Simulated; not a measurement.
Fm84+, 16 electrons, occupied as [Ne] 3s2 3p4.

Method: Dirac Kohn-Sham, PBE, spin-unpolarised, spherical densities, point nucleus; open shells are shared between the two j in proportion to 2j + 1; computed with a radial shooting solver on a logarithmic mesh with Libxc functionals.

Energy parts (Ry):
| part | energy |
|---|---|
| total | -50470.6442 |
| kinetic | 69987.1290 |
| electron-nucleus | -123862.0527 |
| Hartree | 3924.8102 |
| exchange-correlation | -520.5308 |

Orbitals (lengths in bohr, moments of r in powers of bohr; r(90%) holds 90 % of the orbital's charge):
| orbital | occ. | eigenvalue (Ry) | <r> | r(90%) | <r^4> | <r^2> |
|---|---|---|---|---|---|---|
| 1s1/2 | 2 | -11085.45 | 0.01196 | 0.0224 | 1.227e-07 | 0.0002038 |
| 2s1/2 | 2 | -2606.239 | 0.04894 | 0.0779 | 0.00001527 | 0.002910 |
| 2p1/2 | 2 | -2544.689 | 0.03913 | 0.0670 | 8.470e-06 | 0.001963 |
| 2p3/2 | 4 | -2106.118 | 0.05022 | 0.0815 | 0.00001834 | 0.003068 |
| 3s1/2 | 2 | -1034.754 | 0.1218 | 0.180 | 0.0004384 | 0.01712 |
| 3p1/2 | 1.33333 | -1012.223 | 0.1131 | 0.171 | 0.0003545 | 0.01502 |
| 3p3/2 | 2.66667 | -893.0259 | 0.1299 | 0.194 | 0.0005873 | 0.01962 |

The highest occupied level is 3p3/2 at -12150.2 eV. Summed over all electrons, <r^2> = 0.1290 bohr^2, which gives a Langevin (diamagnetic) susceptibility term of -0.102 x 10^-6 cm^3/mol.

Run time: the calculation behind this took 0.06 s on one thread (processor not recorded).
